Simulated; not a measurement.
Values are calculated unless marked as measured or tabulated.
Problem. Level of theory: scalar-relativistic Kohn-Sham, LDA (Slater exchange, Perdew-Wang correlation), spin-unpolarised, spherical densities, finite nucleus; Fermi nuclear charge, rms radius of each element as measured or else 0.836 A^(1/3) + 0.57 fm (a radial shooting solver on a logarithmic mesh with Libxc functionals). Response by self-consistent Sternheimer equations with the Hartree and adiabatic LDA kernel, the relativistic mass of each level held fixed and spin-orbit coupling left out. For heavy and open-shell atoms this level of theory can miss by tens of per cent. Rank Yb2+, Os3+, Re3+, No, La, Gd+, Er3+ (NIST ground configurations) by static dipole polarisability, largest first.

Solution. La 184.4, No 101.3, Gd+ 65.42, Yb2+ 7.766, Re3+ 7.608, Os3+ 7.312, Er3+ 5.024 bohr^3.

Timing: 7 timed runs behind this needed 1 to 8.6 s of wall time each (median 1.5 s), on one thread (processor not recorded).
